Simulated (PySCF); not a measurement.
C3H5BF3N.
Cartesian coordinates in Å at the PBE0-D3(BJ)/def2-SVP level; atoms count from 1:
```
atom  x, y, z in Å
B1     2.6439    0.6192    0.7671
N2     1.2829    0.0965    0.3155
C3     0.2658   -0.3127   -0.0329
C4    -1.0034   -0.8487   -0.4834
C5    -2.1867    0.0645   -0.1847
F6    -3.2978   -0.5007   -0.6472
F7    -2.3250    0.2577    1.1211
F8    -2.0388    1.2462   -0.7712
H9     3.3124    0.7155   -0.2529
H10    2.4262    1.6981    1.2991
H11    3.0751   -0.2193    1.5464
H12   -0.9650   -1.0151   -1.5711
H13   -1.1860   -1.8193    0.0033
```

The closed-shell ground state was solved at several levels (PySCF, density fitting, gas phase, non-relativistic).

```tsv
level	basis functions	total energy (Eh)	HOMO (eV)	LUMO (eV)	gap (eV)	dipole (D)
B3LYP/pcJ-1	266	-496.4482	-7.81	-1.46	6.35	6.14
PBE0/def2-SVPD	209	-495.5694	-7.97	-1.24	6.73	6.03
PBE0/pcSseg-1	161	-495.8689	-7.97	-1.20	6.77	6.13
```

What might PBE0/pcSseg-2 (358 basis functions) give for the same quantities?

Total energy -496.1153 Eh, HOMO -7.96 eV, LUMO -1.22 eV, gap 6.74 eV, dipole 6.09 D.

Over all these levels, which gives the widest orbital gap and which the narrowest?

PBE0/pcSseg-1 (global hybrid, 25 % exact exchange) has the widest, 6.77 eV, and B3LYP/pcJ-1 (global hybrid, 20 % exact exchange) the narrowest, 6.35 eV. Functional and basis both differ between the two, so the spread mixes both effects.

How much does the basis alone move the frontier levels among the 3 PBE0 rows (the withheld one included)?

The HOMO by 0.01 eV and the LUMO by 0.04 eV. By rising basis size (HOMO, LUMO in eV): pcSseg-1 -7.97, -1.20; def2-SVPD -7.97, -1.24; pcSseg-2 -7.96, -1.22.

How far do the dipole and the HOMO energy spread over the levels?

The dipole runs from 6.03 to 6.14 D (mean 6.10 D) and the HOMO from -7.97 to -7.81 eV.

Wall times with 13 atoms in the input: PBE0/pcSseg-1 NMR shielding, 25 s; TDDFT PBE0/def2-SVPD, 72 s; PBE0/pcSseg-2 NMR shielding, 92 s; B3LYP/pcJ-1 indirect spin-spin coupling, 1.9 min. They ran on one thread of Arm Neoverse N1 (where recorded). Each time covers all that its run computed. Some hosts were shared with other jobs.
